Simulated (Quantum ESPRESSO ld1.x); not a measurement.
Values are calculated unless marked as measured or tabulated.
Task: The polonium ion Po14+, configuration [Xe] 4f14 5d2. Code: ld1.x of Quantum ESPRESSO 7.5. Model: Dirac Kohn-Sham, BLYP, spin-unpolarised, spherical densities, point nucleus; open shells are shared between the two j in proportion to 2j + 1. Some entries of the table are withheld. Estimate them.

orbital,occ.,eigenvalue (Ry),r(max) (bohr)
1s1/2,2,-6864.51,0.0094
2s1/2,2,-1254.22,0.055
2p1/2,2,-1206.23,0.041
2p3/2,4,-1025.58,0.048
3s1/2,2,(1),0.157
3p1/2,2,(2),0.146
3p3/2,4,(3),0.162
3d3/2,4,-221.698,0.125
3d5/2,6,-213.118,0.129
4s1/2,2,-89.0997,0.348
4p1/2,2,-79.6388,0.345
4p3/2,4,-69.5178,0.380
4d3/2,4,-54.1761,(4)
4d5/2,6,-52.2805,(5)
4f5/2,6,-32.2931,0.332
4f7/2,8,-31.8433,0.335
5s1/2,2,-31.0200,0.739
5p1/2,2,-27.5101,0.769
5p3/2,4,-25.1721,0.833
5d3/2,0.8,-19.8322,0.909
5d5/2,1.2,-19.4466,0.924

Result: 
(1) 3s1/2 eigenvalue (Ry): -319.238
(2) 3p1/2 eigenvalue (Ry): -297.582
(3) 3p3/2 eigenvalue (Ry): -256.964
(4) 4d3/2 r(max) (bohr): 0.368
(5) 4d5/2 r(max) (bohr): 0.377

The calculation behind this took 1.4 s of wall time on one thread (processor not recorded).
